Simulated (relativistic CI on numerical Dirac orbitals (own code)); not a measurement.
**Hyperfine structure of Ac LXXXV, mass number 227**

Method of calculation: Dirac-Coulomb-Breit CI, separate exchange-only KLI orbitals for each configuration, model QED, unscaled Slater integrals (own radial code, finite nucleus).

Configurations in the expansion (outside the closed core 1s2): 2s²2p, 2s2p², 2p³, 2s²3s, 2p²3s, 2s²3p, 2p²3p, 2s²3d, 2p²3d, 2s2p3s, 2s2p3p, 2s2p3d, 2s²4s, 2s²4p, 2s²4d, 2s²4f. Levels of other configurations are missing.

Nuclear spin I = 3/2, μ = 1.1 μN, Q = 1.74 b (tables of Stone and Pyykkö). The electronic factors are computed for point nuclear moments, without core polarisation or the Bohr-Weisskopf and QED corrections.

```csv
Level,E (10³ cm⁻¹),A (GHz),B (GHz)
2s²2p ²P°1/2,0.0,15080,
2s²2p ²P°3/2,28064.7,1170,5650
2s2p² ⁴P3/2,30262.1,10200,4430
2s2p² ²D5/2,30612.4,12700,5200
2s2p² ²P1/2,31416.4,-18000,
2s2p² ²D3/2,31420.1,-188.3,2660
2s2p² ⁴P5/2,58476.0,9943,431
2s2p² ²S1/2,59630.9,45030,
```

Levels with J = 0, under 50 % of one LS term, or S terms without an open s electron are left out. Small factors come from cancelling terms and can be off by tens of per cent or more.

At this charge energies of transitions that change n are usually good to better than 1 %, and those within a shell (Δn = 0) to a few per cent.

Task: Give the hyperfine levels of 2s²2p ²P°1/2 relative to its centre of gravity.

Result: With K = F(F + 1) − I(I + 1) − J(J + 1), E = AK/2: F = 1: -18860, F = 2: 11310 GHz.

LS names give the leading component of a level, which can be under half, so a name can repeat, a term be missing and a line seem to break the LS rules.

The run behind this took 0.37 s of wall time on one thread (processor not recorded).
